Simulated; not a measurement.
Results of a calculation; reference values are marked as such.
All-electron atom: Sg II in [Rn] 5f14 6d2.5 7s2 6f0.5 (fractional occupations, a model configuration). Code: a radial shooting solver on a logarithmic mesh with Libxc functionals. Model: scalar-relativistic Kohn-Sham, PBE, spin-polarised, spherical densities, point nucleus; open shells are filled with parallel spins first (spin-orbit coupling, left out, can overturn this in heavy ions).

Local quantities along the radius. ELF = 1/(1 + alpha^2) is the electron localisation function; alpha = (tau - tau_W)/tau_unif compares the Pauli kinetic energy density with that of the uniform gas (summed over spins); -r V(r) is the screened charge that the Kohn-Sham potential of spin up presents (atomic units). tau is taken from the large components.

r (bohr)     ELF    alpha  -r V(r)
0.0006727  1.000  0.01380    105.5
0.0009565  1.000  0.01751    105.3
0.00136    0.999  0.02332    104.9
0.001934   0.999  0.03316    104.4
0.00275    0.997  0.05160    103.7
0.00391    0.992  0.09047    102.8
0.005559   0.967   0.1843    101.5
0.007842   0.846   0.4267    99.89
0.01115    0.499    1.002    97.63
0.01586    0.336    1.405    94.67
0.02254    0.565   0.8766    90.88
0.03206    0.752   0.5737    86.06
0.04558    0.564   0.8784    80.03
0.06481    0.360    1.334    72.74
0.09216    0.666   0.7075    64.33
0.131      0.522   0.9564    54.85
0.1863     0.417    1.181    44.79
0.2649     0.706   0.6459    34.86
0.3767     0.320    1.458    25.74
0.5357     0.593   0.8288    17.87
0.7616     0.548   0.9075    11.32
1.083      0.478    1.045    6.906
1.54       0.452    1.100    4.350
2.172      0.329    1.428    2.997
3.089      0.427    1.159    2.265
4.392      0.057    4.078    1.809
6.245      0.002    20.21   0.9998
8.879      0.009    10.28    1.708
12.63      0.006    13.42    1.437
17.95      0.001    44.60    1.347

On this mesh the ELF has minima near r = 0.016, 0.065, 0.16, 0.38, 2.2 bohr, which separate the shells, and maxima near 0.032 (0.75), 0.11 (0.68), 0.26 (0.71), 0.64 (0.64), 1.3 (0.50), 3.1 (0.43).

Self-consistent cycle (total energy in hartree, residual of the potential): 1: -40523.23269, 2e+01; 2: -40535.22459, 1e+01; 3: -40534.77692, 2e+00; 4: -40533.75064, 2e-01; 5: -40533.77413, 2e-01; 6: -40533.77685, 2e-02; 7: -40533.77873, 2e-03; 8: -40533.77872, 1e-03; 9: -40533.77875, 8e-05; 10: -40533.77874, 2e-04; 11: -40533.77874, 4e-05; 12: -40533.77874, 4e-05; 13: -40533.77874, 3e-06; 14: -40533.77874, 9e-07; 15: -40533.77874, 4e-07; 16: -40533.77874, 2e-07; 17: -40533.77874, 1e-07; 18: -40533.77874, 5e-08; 19: -40533.77874, 3e-08; 20: -40533.77874, 2e-08.

Time and hardware: the run behind this needed 0.7 s of wall time on one thread (processor not recorded).
